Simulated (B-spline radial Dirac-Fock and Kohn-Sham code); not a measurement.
Kohn-Sham estimates against Dirac-Fock for the levels of Cf²²⁺

System: the Cf²²⁺ ion, configuration [Xe] 4f14 5d8.

The density-functional columns are spherical, spin-unpolarised Dirac-Kohn-Sham results without Breit or QED terms: −ε is minus the orbital energy of the initial state and ΔSCF the difference of two total energies. The reference in the last column comes from Dirac-Fock energy differences between relaxed states, corrected for Breit and QED terms. All numbers are from a B-spline atomic structure program, in eV; a selection of levels is shown. For the 1s level of heavy atoms much of the gap between ΔSCF and the reference is the Breit and QED part, -921.7 eV here; for other levels the error of the functional can be larger.

| level | LDA −ε | LDA ΔSCF | Dirac-Fock |
| --- | --- | --- | --- |
| 1s | 135528.6 | 136398.0 | 135472.2 |
| 2s | 26359.9 | 26538.2 | 26556.1 |
| 2p1/2 | 25534.6 | 25767.5 | 25644.3 |
| 2p3/2 | 20274.3 | 20449.5 | 20442.3 |
| 3s | 7168.6 | 7230.1 | 7303.0 |
| 3p1/2 | 6782.7 | 6849.1 | 6889.2 |
| 3p3/2 | 5549.9 | 5606.8 | 5659.9 |
| 4s | 2260.3 | 2292.4 | 2344.1 |
| 4p1/2 | 2081.3 | 2113.7 | 2153.3 |
| 4p3/2 | 1747.2 | 1776.7 | 1817.6 |
| 4f5/2 | 1027.2 | 1057.8 | 1059.4 |
| 4f7/2 | 1010.5 | 1040.8 | 1043.2 |
| 5s | 883.0 | 901.9 | 915.3 |
| 5p1/2 | 807.7 | 826.3 | 832.5 |
| 5p3/2 | 714.3 | 731.3 | 739.8 |
| 5d | 590.0 | 606.0 | 604.6 |

Values without a named source are computed, but for edge energies of neutral atoms, which are taken from tables.
